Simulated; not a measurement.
Input (X2C-CCSD(T)/cc-pVTZ-DK):

Input:
```yaml
crystal:
  periodic: [false, false, false]
  atoms:
    - {symbol: C, position_ang: [-1.59986225, -0.96342425, 0.53485818]}
    - {symbol: C, position_ang: [-1.84761398, 0.51089904, 0.53644546]}
    - {symbol: C, position_ang: [-0.52166099, 1.07140571, 0.10506725]}
    - {symbol: C, position_ang: [0.37574073, 0.10538681, -0.11956699]}
    - {symbol: C, position_ang: [-0.19878348, -1.27745223, 0.12438929]}
    - {symbol: C, position_ang: [1.71704168, 0.30791035, -0.53770049]}
    - {symbol: N, position_ang: [2.81173330, 0.43614752, -0.87710268]}
    - {symbol: H, position_ang: [-2.33629520, -1.70739986, 0.79609579]}
    - {symbol: H, position_ang: [-2.14746635, 0.89984308, 1.52110374]}
    - {symbol: H, position_ang: [-2.65465033, 0.81640878, -0.14626748]}
    - {symbol: H, position_ang: [-0.32640990, 2.12848321, -0.00722012]}
    - {symbol: H, position_ang: [0.37091151, -1.81755088, 0.89305295]}
    - {symbol: H, position_ang: [-0.13739311, -1.90116953, -0.77800237]}
basis:
  gaussian:
    orbitals: cc-pVTZ-DK
magnetization: {spin_polarized: true, initial_magnetization: 1}
correlation: {method: ccsd_t, electrons: outside_noble_gas}
```

Output:

```
Functional definition: HF
integrals: 4.24 GiB planned
1700 factors; integrals over basis functions are off by at most 1.2e-3 eV
1.47 GiB of device memory are held for the factors and their scratch space
mean field: 1.67 GiB planned
mean field evaluation 1: about -7758.2844 eV, gradient 2.9e1 eV
mean field evaluation 2: about -7758.2894 eV, gradient 2.9e1 eV
mean field evaluation 4: about -7763.1681 eV, gradient 5.7e0 eV
mean field evaluation 8: about -7763.4007 eV, gradient 2.7e-1 eV
mean field evaluation 16: about -7763.4018 eV, gradient 5.7e-3 eV
mean field evaluation 32: about -7763.4172 eV, gradient 2.7e-6 eV
mean field evaluation 64: about -7763.4142 eV, gradient 5.4e-4 eV
mean field evaluation 96: about -7758.9148 eV, gradient 1.5e-2 eV
mean field -7763.41720210 eV, -285.3003199442 hartree, gradient 2.7e-6 eV, S^2 0.932661; 5 other end points of the search recorded, 0 dependent functions left out
determinant -7763.41720210 eV, -285.3003199442 hartree, with singles and doubles -7795.02974663 eV, -286.4620595278 hartree
determinant -7763.41420438 eV, -285.3002097799 hartree, with singles and doubles -7795.03133403 eV, -286.4621178636 hartree
determinant -7763.41720210 eV, -285.3003199442 hartree, with singles and doubles -7794.69806239 eV, -286.4498703567 hartree
determinant -7763.41420438 eV, -285.3002097799 hartree, with singles and doubles -7794.69867536 eV, -286.4498928830 hartree
7 core orbitals not correlated
reference -7763.41420438 eV, -285.3002097799 hartree; 18, 17 occupied and 269, 270 virtual orbitals, 1700 factors
second order -30.03464626 eV of doubles, -0.00000000 eV of singles
coupled cluster: 31.56 GiB planned
cycle   1  -31.28447088 eV  change    1.0e-7 eV  update   2.5e-6
coupled cluster: 31.56 GiB planned
perturbative correction -1.56691385 eV, -0.0575830218 hartree
Total energy: -7796.26558911 eV, -286.5074759010 hartree
Relativity: scalar
```

It need not be the lowest isomer of its formula.

The determinant is spin-contaminated: <S^2> is 0.92 against 0.75 for a pure state.
